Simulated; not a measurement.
A geometry optimisation was started from the structure below. C4H11Ge (intended: SMILES [CH2]C(C)[CH2][GeH3]), flat 2D drawing taken as the geometry.

```xyz
16

C      0.7143     1.9597     0.0000
C      1.1001     0.3753     0.0000
C      1.4859    -1.2090     0.0000
C     -0.4843    -0.0104     0.0000
Ge    -2.0686    -0.3962     0.0000
H      1.4904     2.7009     0.0000
H     -0.2714     2.3846     0.0000
H      2.1692     0.6356     0.0000
H      1.7433    -2.2663     0.0000
H      2.5435    -0.9515     0.0000
H      0.4651    -1.5944     0.0000
H     -0.3572    -1.0946     0.0000
H     -0.8704     1.0122     0.0000
H     -3.5235    -0.7504     0.0000
H     -2.4227     1.0580     0.0000
H     -1.7138    -1.8535     0.0000
```
Charge 0, spin multiplicity 2.

Calculation: PBE0/def2-TZVP, unrestricted.

The run did not converge; its last values are not results. Cause: geometry relaxation did not converge after 150 steps: max|allowed force component| = 2.33e-2 eV/Å (threshold 4.0e-3). The molecule broke apart from the flat start: the last geometry is a methyl radical lying loosely beside allylgermane, not the intended radical. More steps or a looser `relax.f_tol` would not restore the broken C–C bond; start from a three-dimensional geometry closer to equilibrium.

It made 150 energy evaluations.

Keys are those of the program.
